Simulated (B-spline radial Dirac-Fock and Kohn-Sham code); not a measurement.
# Db⁸³⁺: scattering cross sections and density moments

System: Db⁸³⁺, 1s2 2s2 2p6 3s2 3p6 3d4 (predicted ground configuration).

Input file task.json (cfg lists n, l and occupation; rrms is the nuclear radius in fm):

```json
{"items": [{
  "Z": 105,
  "q": 83,
  "cfg": [[1, 0, 2], [2, 0, 2], [2, 1, 6], [3, 0, 2], [3, 1, 6], [3, 2, 4]],
  "A": 268,
  "rrms": 5.9599,
  "do": ["scatter"],
  "s": [0.0, 0.05, 0.1, 0.15, 0.2, 0.25, 0.3, 0.35, 0.4, 0.45, 0.5, 0.6, 0.7, 0.8, 0.9, 1.0, 1.1, 1.2, 1.4, 1.6, 1.8, 2.0, 2.5, 3.0, 3.5, 4.0, 5.0, 6.0],
  "pz": [0, 0.1, 0.2, 0.3, 0.4, 0.5, 0.6, 0.8, 1.0, 1.2, 1.4, 1.6, 1.8, 2.0, 2.5, 3.0, 4.0, 5.0, 7.0, 10.0, 15.0, 20.0, 30.0, 40.0, 60.0, 100.0],
  "hv_scatter": [5000, 8047.8, 10000, 20000, 50000, 100000, 500000, 1000000]
}]}
```

Command: `python xray_run.py task.json out`

Calculated with a radial B-spline solver, using Dirac-Fock orbitals of the configuration average with a finite nucleus.

| Item | Value |
| --- | --- |
| Sum of ⟨r⟩ | 1.759 bohr |
| Sum of ⟨r²⟩ | 0.2062 bohr² |
| Sum of ⟨1/r⟩ | 744.12 per bohr |
| Langevin diamagnetic susceptibility | -0.163 × 10⁻⁶ cm³/mol |
| Lamb shielding (α²/3)Σ⟨1/r⟩ | 13210 ppm |

Coherent scattering is the Thomson cross section weighted by f₀², without anomalous dispersion; incoherent scattering is Klein-Nishina weighted by S. The Lamb formula is the non-relativistic shielding expression. Electron correlation is left out. A dash stands where the photon energy is too low for the impulse approximation behind that column.

```csv
hν (keV),coherent (b),incoherent (b),incoherent per electron (b)
5,318.4,–,–
8.0478,312.8,–,–
10,308.1,–,–
20,272.1,–,–
50,148.0,–,–
100,64.07,5.584,0.254
500,4.984,5.622,0.256
1000,1.409,4.400,0.200
```

Incoherent scattering overtakes coherent scattering between 100 and 500 keV.
